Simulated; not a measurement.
Input:

Input:
```yaml
crystal:
  periodic: [false, false, false]
  atoms:
    - {symbol: Si, position_ang: [-0.39944634, 0.20754497, 0.70030370]}
    - {symbol: F, position_ang: [-1.58505953, -0.57367170, -0.17303181]}
    - {symbol: F, position_ang: [-0.41851597, 1.63403646, -0.16193260]}
    - {symbol: Cl, position_ang: [1.38967225, -0.73228897, -0.39938659]}
basis:
  gaussian:
    orbitals: cc-pVTZ
total_charge: -1
magnetization: {spin_polarized: false}
correlation: {method: ccsd_t, electrons: outside_noble_gas}
```

Task: Which total energy does the run end on?

Result: -948.47664 Eh (CCSD(T)/cc-pVTZ). The basis has 128 functions.
